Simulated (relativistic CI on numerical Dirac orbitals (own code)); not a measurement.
Radial Dirac CI calculation of Hs.

Command:

```sh
python run_levels.py task.json out
```

Input:

```
atom Hs  Z=108  charge=0  electrons=108
nucleus A=269  rms_radius_fm=5.9666
hamiltonian dirac-coulomb  breit=on  qed=on  c_scale=1
orbitals kli  potential=per-configuration
slater_scale 1
correlation none
mixing on
grid step=0.0125 r_max=393.8
scf mixing=0.4 start=green max_iterations=150 tolerance=1e-06 node_fill=0.05
configurations
  [Rn] 5f14 6d6 7s2
  [Rn] 5f14 6d7 7s
  [Rn] 5f14 6d8
  [Rn] 5f14 6d5 7s2 7p
  [Rn] 5f14 6d5 7s2 8s
end
```

Output:

```
SCF 1: [Rn] 5f14 6d6 7s2
 iter      energy (Ha)   residual   last orbital (Ha)
    1    -42805.529811   2.62e+00     -0.63266
    2    -42833.094635   1.18e+00     -0.33510
    3    -42836.425360   5.92e-01     -0.38494
    4    -42837.487632   6.84e-02     -0.43001
    5    -42837.508050   9.97e-03     -0.42904
    6    -42837.511546   4.50e-03     -0.43188
    7    -42837.511816   8.39e-04     -0.43233
    8    -42837.511915   3.50e-04     -0.43234
    9    -42837.511881   6.08e-05     -0.43230
   10    -42837.511873   5.77e-06     -0.43232
   11    -42837.511873   9.16e-07     -0.43232
SCF 2: [Rn] 5f14 6d7 7s
 iter      energy (Ha)   residual   last orbital (Ha)
    1    -42804.701186   2.62e+00     -0.63266
    2    -42833.004901   1.18e+00     -0.32347
    3    -42836.309173   5.99e-01     -0.36772
    4    -42837.390567   7.43e-02     -0.39747
    5    -42837.415892   1.17e-02     -0.39725
    6    -42837.418944   1.92e-03     -0.39899
    7    -42837.419091   4.19e-04     -0.39917
    8    -42837.419208   5.14e-05     -0.39899
    9    -42837.419217   2.57e-05     -0.39904
   10    -42837.419213   4.48e-06     -0.39904
   11    -42837.419214   5.85e-07     -0.39904
SCF 3: [Rn] 5f14 6d8
 iter      energy (Ha)   residual   last orbital (Ha)
    1    -42803.791150   2.63e+00     -0.82143
    2    -42832.886432   1.17e+00     -0.18734
    3    -42836.184779   5.99e-01     -0.22439
    4    -42837.261436   7.26e-02     -0.23564
    5    -42837.287563   1.33e-02     -0.23358
    6    -42837.290282   2.23e-03     -0.23474
      ... 17 steps not shown
SCF 5: [Rn] 5f14 6d5 7s2 8s
 iter      energy (Ha)   residual   last orbital (Ha)
    1    -42806.598673   2.60e+00     -0.10865
    2    -42832.873962   1.19e+00     -0.09174
    3    -42836.328942   5.62e-01     -0.09181
    4    -42837.293167   6.00e-02     -0.09231
    5    -42837.304547   2.15e-02     -0.09144
    6    -42837.313500   2.24e-02     -0.09190
    7    -42837.310002   3.00e-03     -0.09165
    8    -42837.310648   5.22e-05     -0.09167
    9    -42837.310691   9.91e-05     -0.09167
   10    -42837.310670   1.81e-06     -0.09167
   11    -42837.310670   2.37e-07     -0.09167
orbital energies (Ha): 5f5/2 -1.7963  5f7/2 -1.6342  6s -3.9565  6p1/2 -2.7612  6p3/2 -1.6470  6d3/2 -0.3826  6d5/2 -0.3130  7s -0.4323
configuration averages (Ha): Dirac-Coulomb, Breit, QED
  6d6 7s2                     -42837.511873   68.926801   49.613054
  6d7 7s                      -42837.419214   68.925793   49.611384
  6d8                         -42837.290794   68.924853   49.609833
  6d5 7s2 7p                  -42837.383654   68.927581   49.613643
  6d5 7s2 8s                  -42837.310670   68.927229   49.613791
levels: no., configuration, term, J, E (cm-1), weight
   1 6d6 7s2                5D   4                0.0  0.66
   2 6d5 7s2 7p             7P*  2              901.7  0.67
   3 6d6 7s2                3P   2             1742.9  0.45
   4 6d5 7s2 7p             7P*  3             4823.1  0.46
   5 6d6 7s2                5D   3             7225.9  0.83
   6 6d6 7s2                5D   0             8117.4  0.55
   7 6d6 7s2                5D   1             8469.5  0.64
   8 6d6 7s2                5D   4            12512.0  0.23
   9 6d5 7s2 7p             3F*  2            14564.8  0.25
  10 6d6 7s2                3F   2            15513.4  0.36
  11 6d6 7s2                3G   5            16105.3  0.48
  12 6d6 7s2                5D   2            16844.4  0.51
  13 6d5 7s2 7p             5H*  3            16852.9  0.24
  14 6d6 7s2                3H   6            17268.0  0.79
lowest total energy -42719.106676 Ha
end: converged
```

Against the reference input this run has: SCF tolerance 1e-06. The reference run ends at -42719.106675 Ha with Breit and QED terms. The change (SCF tolerance 1e-06) leaves the energy and the levels as they were.

With so few configurations and no correlation, terms lie too far apart (by 10 to 50 % or more near neutrality), their order can be wrong, and levels of other configurations are missing. Terms and fine structure of an open d or f shell near neutrality can be off by tens of per cent either way.
